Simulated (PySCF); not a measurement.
ClCrO2 (SMILES [O]=[Cr+](=[O])[Cl]), charge +1, singlet, at a GFN2-xTB geometry (such geometries of metal compounds can be far from the true shape) (the multiplicity is a formal guess). Base run: HF/STO-3G (PySCF).

Here is a job for PySCF.
```python
from pyscf import gto, scf

mol = gto.M(
    atom='''
Cr    0.30551309   -0.01734383    0.39439997
O     1.49897309   -0.68849015   -0.32476441
O    -0.54284806   -0.99267836    1.24350979
Cl   -0.88125379    0.81562353   -0.98915073
''',
    basis='sto-3g',
    charge=1,
    verbose=5,
)

mf = scf.RHF(mol)
mf.kernel()
mf.analyze()
```

The base run was repeated with changes; each row names its change, and settings that it needs were set with it.

| change | ΔE vs base (kcal/mol) | <S^2> | SCF cycles | outcome |
|---|---|---|---|---|
| base | 0.000 | 0.000 | 24 | converged |
| charge = 0; multiplicity = 2 | - | - | 50 | not converged |
| charge = 2; multiplicity = 2 | - | - | 50 | not converged |
| charge = 1; multiplicity = 3; reference = restricted open-shell | -21.14 | 2.000 | 24 | converged |
| reference = unrestricted | - | - | 50 | not converged |
| charge = 2; multiplicity = 4 | 301.7 | 5.240 | 38 | converged |
| charge = 1; multiplicity = 5 | 11.87 | 6.395 | 30 | converged |
| charge = 0; multiplicity = 2; reference = restricted open-shell | -184.2 | 0.750 | 29 | converged |
| charge = 1; multiplicity = 3 | -69.4 | 2.675 | 33 | converged |
| charge = 1; multiplicity = 5; reference = restricted open-shell | - | - | 50 | not converged |
| charge = 2; multiplicity = 2; reference = restricted open-shell | 389.0 | 0.750 | 22 | converged |
| charge = 3; multiplicity = 1 | 997.7 | 0.000 | 31 | converged |

Open shells are given as the SCF converged; they aren't shown to be the lowest states, and a large step between rows can be another state.

All states are at the same geometry, so the differences are vertical. Another spin state of an ion may lie lower. Anions depend strongly on diffuse functions, and one that lies above the neutral species isn't bound at this level. A row whose <S^2> is well above S(S+1) is a mixture of spin states.
